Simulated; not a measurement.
PBE exchange is replaced step by step with exact exchange (0 % is PBE, 25 % PBE0; no dispersion term), basis def2-SVP. System: Cu(THT)(CN) (C5H8CuNS). Charge 0, multiplicity 1. Geometry: PBE-D4/def2-SVP.

Geometry of the singlet:

```
atom   x (Å)   y (Å)   z (Å)
 Cu1   0.591  -2.255   0.280
  S2   0.858  -0.304   1.299
  C3  -0.913   0.316   1.249
  C4  -0.962   1.392   0.156
  C5   0.074   1.023  -0.914
  C6   1.369   0.727  -0.163
  H7  -1.164   0.699   2.257
  H8  -1.561  -0.552   1.025
  H9  -1.986   1.471  -0.262
 H10  -0.708   2.381   0.592
 H11  -0.249   0.116  -1.470
 H12   0.219   1.838  -1.653
 H13   2.115   0.153  -0.743
 H14   1.846   1.647   0.232
 C15   0.327  -3.828  -0.641
 N16   0.143  -4.824  -1.245
```

```json
{"exact exchange (%)": "0", "HOMO (eV)": "-5.49", "LUMO (eV)": "-1.63", "gap (eV)": "3.86"}
{"exact exchange (%)": "10", "HOMO (eV)": "-6.06", "LUMO (eV)": "-1.24", "gap (eV)": "4.82"}
{"exact exchange (%)": "15", "HOMO (eV)": "-6.35", "LUMO (eV)": "-1.04", "gap (eV)": "5.31"}
{"exact exchange (%)": "25", "HOMO (eV)": "-6.95", "LUMO (eV)": "-0.65", "gap (eV)": "6.30"}
```

(1) Fit a straight line to the column «gap (eV)» against the share of exact exchange and predict its value at 40 %.

Results:

(1) With x = exact exchange (%) and y = gap (eV): mean x = 12.5, mean y = 5.072; Σ(x − x̄)(y − ȳ) = 31.72, Σ(x − x̄)² = 325; slope b = 0.0976, intercept a = ȳ − b·x̄ = 3.852. The residuals of the fitted rows reach 0.01. At x = 40 the line gives 3.852 + (0.0976 × 40) = 7.76; the run gave 7.83, 0.07 more than the line.

Cost: 5 timed runs behind this (inputs of 16 atoms) took 2.4 to 3.8 s of wall time each (median 3.3 s), on 4 threads of Arm Neoverse V2. For example: PBE-D4/def2-SVP single point, 2.4 s. Launch command: `dft run in.yaml --threads 4 --pin off --events-out ev --progress --plain --max-ram 4787MiB`. The hosts were shared, and the program was a development build.
